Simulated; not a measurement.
Results of a calculation; reference values are marked as such.
All-electron atom: Mt in [Rn] 5f14 6d7 7s2 (a chosen configuration; the ground configuration is not known). Code: a radial shooting solver on a logarithmic mesh with Libxc functionals. Model: Dirac Kohn-Sham, BLYP, spin-unpolarised, spherical densities, finite nucleus; open shells fill j = l - 1/2 first; Fermi nuclear charge, rms radius 6.02 fm (estimated from 0.836 A^(1/3) + 0.57 fm).

X-ray form factor f0, the Fourier transform of the density (f0(0) = 109):

| sin(theta)/lambda (1/angstrom) | f0 (electrons) |
|---|---|
| 0.05 | 107.536 |
| 0.1 | 103.719 |
| 0.15 | 98.710 |
| 0.2 | 93.412 |
| 0.25 | 88.260 |
| 0.3 | 83.395 |
| 0.4 | 74.604 |
| 0.5 | 67.023 |
| 0.6 | 60.567 |
| 0.8 | 50.504 |
| 1 | 43.261 |
| 1.25 | 36.702 |
| 1.5 | 31.692 |
| 2 | 23.867 |

Cost: the run behind this needed 0.17 s (wall time) on one thread (processor not recorded).
